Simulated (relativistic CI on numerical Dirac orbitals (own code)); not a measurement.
# Cm⁴³⁺: q coefficients and field-shift factors

Computed by Dirac-Coulomb-Breit CI, KLI orbitals optimised for each configuration, derivatives by finite differences, unscaled Slater integrals, QED left out (own radial code, finite nucleus).

Configuration list (outside the closed core [Kr] 4d10): 4f7.

With x = (α/α₀)² − 1 an excitation energy changes as ω = ω₀ + qx; K = 2q/ω₀ is the relative enhancement. Terms are leading LS components, so labels can repeat. The field-shift factor is F = δν/δ⟨r²⟩ for the transition from the lowest level.

Lowest level 4f7 6P°_7/2.

| Level | ω₀ (cm⁻¹) | q (cm⁻¹) | F (GHz/fm²) |
| --- | --- | --- | --- |
| 4f7 8S°_7/2 | 83733.0 | 97090 | 12.7 |
| 4f7 4D°_5/2 | 137010.2 | 101000 | 14.6 |
| 4f7 4H°_9/2 | 138991.8 | 92310 | 13.8 |
| 4f7 4K°_17/2 | 151251.8 | 90050 | 14.2 |
| 4f7 4H°_7/2 | 161697.9 | 127100 | 18.1 |
| 4f7 6I°_11/2 | 167953.0 | 101200 | 15.6 |
| 4f7 6P°_3/2 | 172983.8 | 127700 | 18.4 |
| 4f7 4H°_13/2 | 174774.4 | 98950 | 15.6 |
| 4f7 6F°_9/2 | 186400.4 | 104000 | 16.4 |
| 4f7 6I°_15/2 | 191425.7 | 115400 | 17.9 |
| 4f7 4D°_7/2 | 209648.4 | 180400 | 25.1 |
| 4f7 6D°_5/2 | 211568.0 | 124000 | 19.1 |
| 4f7 6G°_11/2 | 212715.5 | 106400 | 17.4 |

At this charge energies of transitions that change n are usually good to better than 1 %, and those within a shell (Δn = 0) to a few per cent.

Q: Which transition from the lowest level has the largest |K|?

A: 4f7 8S°_7/2 at 83733.0 cm⁻¹, K = 2.32.
